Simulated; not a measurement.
input.yaml

```yaml
crystal:
  periodic: [false, false, false]
  atoms:
    - { symbol: Sn, position_ang: [0.0, 0.0, 0.0] }
    - { symbol: Cl, position_ang: [0.0, 0.0, 2.76] }
    - { symbol: O, position_ang: [1.8483, 0.0, -0.6527] }
    - { symbol: H, position_ang: [2.1646, -0.9521, -0.7693] }
    - { symbol: H, position_ang: [-0.8195, 1.4198, -0.5794] }
    - { symbol: H, position_ang: [-0.8195, -1.4198, -0.5794] }
    - { symbol: O, position_ang: [1.1853, 1.7874, 0.7126] }
    - { symbol: Al, position_ang: [2.6397, 1.706, 1.7355] }
    - { symbol: H, position_ang: [3.3574, 0.3399, 1.9636] }
    - { symbol: H, position_ang: [3.1968, 3.0009, 2.4038] }
    - { symbol: H, position_ang: [0.8353, 1.2597, 1.9362] }
basis:
  gaussian: { orbitals: def2-SVP }
hamiltonian:
  xc: revpbe
  dispersion: d4
relax:
  f_tol: 0.15
  max_steps: 25
  restrain:
    - { distance: [0, 6], at: 1.96, k: 30.0 }
    - { distance: [10, 1], at: 1.37, k: 30.0 }
    - { distance: [0, 1], at: 3.61, k: 30.0 }
    - { distance: [10, 6], at: 2.21, k: 30.0 }
```

Command:

```bash
$ dft run input.yaml --threads 4 --pin off --max-ram 5120MiB --backend cpu --events-out ev --progress --plain --runs-dir out
```

Hardware: 4 threads of Arm Neoverse V2, on a shared host.

Roughly how long does this run take, and how much memory?

28 s, with a peak of 0.18 GiB, for 19 ionic steps.
